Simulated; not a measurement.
A nudged elastic band was laid between two geometries of CH5ClOSn (9 atoms, charge 0, multiplicity 1).

Theory: RKS PBE/def2-SVP.

```
movable images  : 7
climbing image  : yes
spring          : 5.0 eV/Å²
optimiser       : quadratic models (default)
start path      : through a guess of the saddle point
force threshold : 0.05 eV/Å
iteration limit : 60
end points      : relaxed
```

First end point:

```xyz
9
Properties=species:S:1:pos:R:3
Sn 0.526 -0.052 0.046
C 1.064 0.005 2.138
H 0.149 -0.095 2.751
H 1.756 -0.830 2.356
H 1.556 0.972 2.358
H 1.780 0.010 -1.137
Cl -0.965 1.776 -0.320
O -0.466 -1.730 -0.434
H -1.339 -1.755 0.004
```

Last end point:

```xyz
9
Properties=species:S:1:pos:R:3
Sn -0.183 -0.074 -1.383
C 1.624 -0.100 1.852
H 0.984 -0.945 1.534
H 1.979 -0.273 2.886
H 1.039 0.839 1.814
H 2.502 -0.021 1.179
Cl -1.375 1.712 -0.238
O -0.950 -1.591 -0.284
H -1.559 -1.243 0.402
```

(1) Which bonds break or form, and what moves?

(2) What energy profile does the band end with?

(3) What is the geometry of the highest image?

The band took 35 iterations and of the order of 12 core-minutes.

Results:

(1) Bonds broken: Sn1–C2, Sn1–H6. Bonds formed: C2–H6. CH5ClOSn becomes CH4 + ClHOSn.

(2) The run converged. The highest image is number 4 of 0 to 8, 230.6 kJ/mol above the first end and 325.7 kJ/mol above the last; the last end lies 95.1 kJ/mol below the first. Neighbouring images differ by up to 2.2 eV, so the band resolves the path poorly. A vibrational analysis at the climbing image gives one clearly imaginary mode, 1053i cm⁻¹: a first-order saddle point. The orbitals stay closed-shell, which can raise the energy where a bond breaks towards radicals; this wasn't checked here.

```csv
image,path coordinate (Å),energy (kJ/mol),Sn1–C2 (Å),Sn1–H6 (Å),C2–H6 (Å)
0,0.00,0.0,2.16,1.73,3.35
1,0.91,0.1,2.16,1.72,3.36
2,1.83,0.1,2.16,1.72,3.37
3,2.74,44.1,2.13,1.70,2.82
4,3.65,230.6,2.43,1.71,2.01
5,4.35,21.6,2.69,1.99,1.30
6,5.05,-87.7,3.25,2.58,1.11
7,5.75,-94.1,3.56,3.18,1.11
8,6.45,-95.1,3.71,3.71,1.11
```

(3) 
```xyz
9
Properties=species:S:1:pos:R:3:forces:R:3
Sn 0.489 -0.130 -0.519 0.00 0.00 0.01
C 1.087 -0.101 1.840 0.00 0.00 -0.01
H 0.742 -1.092 2.195 0.00 0.00 0.00
H 2.133 0.078 2.157 0.00 0.00 0.00
H 0.445 0.736 2.178 0.00 0.00 0.00
H 2.075 -0.276 0.101 0.00 0.00 0.00
Cl -0.596 1.997 -0.430 0.00 0.00 0.00
O -0.911 -1.560 -0.291 0.00 0.00 0.00
H -1.402 -1.351 0.531 0.00 0.00 0.00
```

The run took 6.5 min on 2 threads of Arm Neoverse V1 (shared host), peak memory 0.14 GiB.
